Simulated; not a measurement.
Q: Species: the bohrium ion Bh1.75+. Configuration: [Ne] 3s1.25 3p6 3d10 4s2 4p6 4d10 4f14 5s2 5p6 5d10 5f14 6s2 6p6 6d4 7s2 (fractional occupations, a model configuration). Method: scalar-relativistic Kohn-Sham, PBE, spin-unpolarised, spherical densities, finite nucleus; Fermi nuclear charge, rms radius 5.97 fm (estimated from 0.836 A^(1/3) + 0.57 fm); computed with a radial shooting solver on a logarithmic mesh with Libxc functionals. Some entries of the table are withheld. Estimate them.

orbital,occ.,eigenvalue (eV),r(max) (bohr),<r^2> (bohr^2)
1s,2,-170025.6,0.005939,0.0001649
2s,2,-33948.96,0.03747,0.002411
2p,6,-26342.34,0.03388,0.002394
3s,1.25,-9036.984,0.1075,0.01554
3p,6,-6988.445,0.1145,0.01799
3d,10,-5625.797,0.09445,0.01523
4s,2,-2535.265,0.2378,0.06937
4p,6,-1867.903,0.2621,0.08539
4d,10,-1346.075,0.2641,0.09170
4f,14,-845.3209,0.2227,0.08339
5s,2,-639.3884,0.4762,0.2721
5p,6,(1),0.5392,0.3582
5d,10,-232.8739,0.5942,0.4660
6s,2,-119.3375,0.9654,1.202
6p,6,-63.9094,(2),1.890
5f,14,(3),0.6720,0.7592
7s,2,-21.9034,2.262,7.162
6d,4,-21.4382,1.566,4.143

A: 
(1) 5p eigenvalue (eV): -419.5884
(2) 6p r(max) (bohr): 1.170
(3) 5f eigenvalue (eV): -60.7032

Cost: the run behind this took 0.24 s on one thread (processor not recorded).
